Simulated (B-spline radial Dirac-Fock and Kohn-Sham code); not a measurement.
## Satellites and hypersatellites of the K lines of Es

System: the free einsteinium atom, [Rn] 5f11 6d2 (not the ground configuration).

Method: multi-electron Dirac-Fock with separately optimised hole states, Breit and Lamb-shift corrections added in first order. Computed with a radial B-spline solver. Each two-hole energy is an average over J within one jj subconfiguration, not an observable level; in light atoms, where LS coupling holds, the j-resolved values are not observed lines, and for a K spectator the Kα1 hypersatellite is nearly forbidden. Electron correlation is not included.

Lines without a spectator: Kα2 (K-L2) 112528.4 eV, Kα1 (K-L3) 118009.9 eV, Kβ3 (K-M2) 131826.1 eV, Kβ1 (K-M3) 133123.4 eV. Shifts in eV with one spectator hole (a dash: not computed, or left out as unreliable):

| spectator hole | Kα2 | Kα1 | Kβ3 | Kβ1 |
| --- | --- | --- | --- | --- |
| K (1s) | +1607.5 | +1849.4 | +2120.0 | +2178.7 |
| L2 (2p1/2) | +238.0 | +358.3 | – | +591.9 |
| L3 (2p3/2) | +116.4 | +151.1 | +334.3 | – |
| M2 (3p1/2) | – | +63.7 | +102.6 | +123.8 |
| M3 (3p3/2) | +20.76 | – | +65.1 | +70.2 |
| M4 (3d3/2) | +5.51 | +4.09 | – | – |
| M5 (3d5/2) | -1.03 | +5.53 | – | – |
